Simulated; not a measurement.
# Reading a saddle point

A first-order saddle point of C₂H₉Cl₃NSi₂, doublet, PBE0-D4/def2-TZVP, with one imaginary mode of 962i cm⁻¹:

```xyz
17
angstrom
H -0.9049 -0.1253 1.1453
C -1.1713 -0.6968 -0.2422
N -0.1670 -0.2595 -1.0872
C -0.2909 1.1003 -1.5748
Si 1.3769 -1.0660 -1.1517
Si -0.2490 0.4604 2.5528
Cl 0.7887 2.2010 2.1735
Cl 1.1041 -0.9177 3.2604
Cl -1.5938 0.8511 4.0563
H -2.1583 -0.2773 -0.4326
H -1.1588 -1.7593 -0.0123
H 0.4654 1.2958 -2.3377
H -1.2767 1.2464 -2.0285
H -0.1671 1.8373 -0.7722
H 1.9505 -0.8103 -2.4969
H 2.3342 -0.5711 -0.1250
H 1.1179 -2.5088 -0.9272
```

Basis: def2-TZVPP and def2-QZVPP; cores frozen in the correlated methods; orbitals are unrestricted. Extrapolation: Hartree–Fock as exp(−7.88 √X), correlation as X^−2.97.

(1) Which contacts change along the imaginary mode, and what lies on either side? (Judge from chemistry; the calculation decides.)

(2) Which side is lower, and how far does the saddle lie above each? (Judge from chemistry; the value comes from the calculation.)

T1 diagnostic: at most 0.015. ⟨S²⟩ of the unrestricted Hartree–Fock references: 0.76 to 0.78 (a pure state has 0.75).

Results:

(1) The calculation gives: The step is SiCl₃ ([Cl][Si]([Cl])[Cl]) + C₂H₉NSi (CN(C)[SiH3]) → C₂H₈NSi ([CH2][N]([CH3])[SiH3]) + SiHCl₃ ([Cl][SiH]([Cl])[Cl]), with the molecules in contact on both sides. Shortening one way: H1–Si6; lengthening the same way: H1–C2.
```
  pair  one side (Å)  saddle (Å)  other side (Å)
H1–Si6          2.97        1.66            1.47
 H1–C2          1.09        1.52            2.67
```

(2) By the calculation: The side with H1–C2 short is lower by 8.46 kcal/mol; the saddle lies 19.51 kcal/mol above it and 11.05 kcal/mol above the other (CCSD(T) at an estimated basis limit (MP2 extrapolated from triple and quadruple zeta, plus CCSD(T) − MP2 in triple zeta); electronic energies).

Radical steps of this kind take place in plasma deposition and etching.

Labels in which every atom is bracketed show which atoms are joined, not bond orders.

For scale, one of the runs: CCSD(T)/def2-TZVPP, 429 basis functions, launched by `dft run in.yaml --threads 11 --pin off --events-out ev --progress --plain --max-ram 174080MiB --backend cuda --devices 0, --max-vram 75GiB`. Hardware: 11 CPU threads of an AMD EPYC 7R13 and one NVIDIA H100, shared host. Wall time 53 s; peak host memory 1.1 GiB.
